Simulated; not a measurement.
Reactions of `F[SiH]1C[Se]1`.

Program: an electronic-structure code. Geometries: PBE0-D4/def2-TZVP. ΔE: electronic, gas phase. CCSD(T)/CBS is the MP2 limit (def2-TZVPP, def2-QZVPP) plus CCSD(T) − MP2 in def2-TZVPP, frozen cores. This one scheme is used for every species, atoms too. Functionals use def2-TZVPP. No spin–orbit coupling; open shells (•) take unrestricted orbitals. Spin–orbit coupling would lower the free atoms: a little for C, F, Si; clearly for Se. Bonds to Se are less sure, by a few kJ/mol each and by 10 to 20 or more in all where they break to atoms, as the def2 sets lack core-valence functions. Scalar relativity is left out up to krypton. Each species was taken in one conformer, which may not be the lowest.

```json
{"reaction": "`F[SiH]1C[Se]1` + SiH₄ → `[SiH3][SiH]1C[Se]1` + H–F", "PBE0-D4 (eV)": "1.10", "PBE-D4 (eV)": "1.07", "CCSD(T)/CBS(def2) (eV)": "1.23"}
{"reaction": "`F[SiH]1C[Se]1` + H₂ → `C1[SiH2][Se]1` + H–F", "PBE0-D4 (eV)": "1.08", "PBE-D4 (eV)": "1.11", "CCSD(T)/CBS(def2) (eV)": "1.13"}
{"reaction": "`F[SiH]1C[Se]1` + HCl → `Cl[SiH]1C[Se]1` + H–F", "PBE0-D4 (eV)": "0.29", "PBE-D4 (eV)": "0.30", "CCSD(T)/CBS(def2) (eV)": "0.34"}
{"reaction": "`F[SiH]1C[Se]1` → C• + F• + 3 H• + Se• + Si•", "PBE0-D4 (eV)": "26.00", "PBE-D4 (eV)": "26.53", "CCSD(T)/CBS(def2) (eV)": "26.17"}
{"reaction": "`F[SiH]1C[Se]1` + H₂O → `O[SiH]1C[Se]1` + H–F", "PBE0-D4 (eV)": "0.38", "PBE-D4 (eV)": "0.39", "CCSD(T)/CBS(def2) (eV)": "0.40"}
{"reaction": "`F[SiH]1C[Se]1` + CH₄ → `C[SiH]1C[Se]1` + H–F", "PBE0-D4 (eV)": "1.27", "PBE-D4 (eV)": "1.28", "CCSD(T)/CBS(def2) (eV)": "1.31"}
```

Largest T1 diagnostic: 0.012, for Si•.

Wall times of runs on species here (2 to 10 atoms): CCSD(T)/def2-QZVPP single point (6 runs), 0.15 to 12 s each on 2 threads; PBE0-D4/def2-TZVPP single point (12 runs), 0.05 to 6 s each on 2 to 4 threads; PBE0-D4/def2-TZVP relaxation (12 runs), 0.15 to 43 s each on 2 to 4 threads; CCSD(T)/def2-TZVPP single point (12 runs), 0.1 s to 3.1 min each on 2 to 4 threads. The processor was Arm Neoverse V1 (where recorded). Some hosts were shared, and the program was a development build.
